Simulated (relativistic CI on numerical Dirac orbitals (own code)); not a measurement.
# Ra83+: sensitivity of the levels to the model

Base calculation: Dirac-Coulomb-Breit CI, KLI orbitals optimised for each configuration, model QED, unscaled Slater integrals.

Configurations in the expansion (outside the closed core 1s2): 2s²2p, 2s2p², 2p³, 2s²3s, 2p²3s, 2s²3p, 2p²3p, 2s²3d, 2p²3d, 2s2p3s, 2s2p3p, 2s2p3d, 2s²4s, 2s²4p, 2s²4d, 2s²4f. Levels of other configurations are missing.

The lowest level and the first level of each name with at least 55 % of one term (blank where a level has no safe partner in the second run):

```
       Level  Base (eV)  Shift (eV)
2s²2p ²P°1/2        0.0         0.0
2s²2p ²P°3/2     3294.8        +0.2
 2s2p² ⁴P3/2     3560.9        +0.4
 2s2p² ²D5/2     3604.3        +0.4
 2s2p² ²P1/2     3702.0        +0.4
 2s2p² ²D3/2     3702.6        +0.4
 2s2p² ⁴P5/2     6874.1        +0.4
 2s2p² ²S1/2     7014.9        +0.4
 2s2p² ²P3/2     7015.5        +0.4
  2p³ ⁴S°3/2     7315.3        +0.8
  2p³ ²D°5/2     7337.1        +0.8
  2p³ ²P°1/2     7413.9        +0.8
 2s²3s ²S1/2    16130.4        -0.8
2s²3p ²P°1/2    16250.4        -0.6
```

At this charge energies of transitions that change n are usually good to better than 1 %, and those within a shell (Δn = 0) to a few per cent.

One thing was changed in a second run, which moved the levels as shown. Which?
A. Breit term removed
B. only the first 3 configurations
C. QED terms removed
D. valence Slater integrals scaled by 0.9
E. one mean potential for all configurations
F. configuration mixing switched off

E. One mean potential for all configurations. One potential for all configurations removes the relaxation of the orbitals, which moves whole configurations and changes the integrals a little.

LS names give the leading component of a level, which can be under half, so a name can repeat, a term be missing and a line seem to break the LS rules.

Timing: of two timed runs behind this, the shorter needed 0.28 s of wall time and the longer 0.39 s, on one thread (processor not recorded).
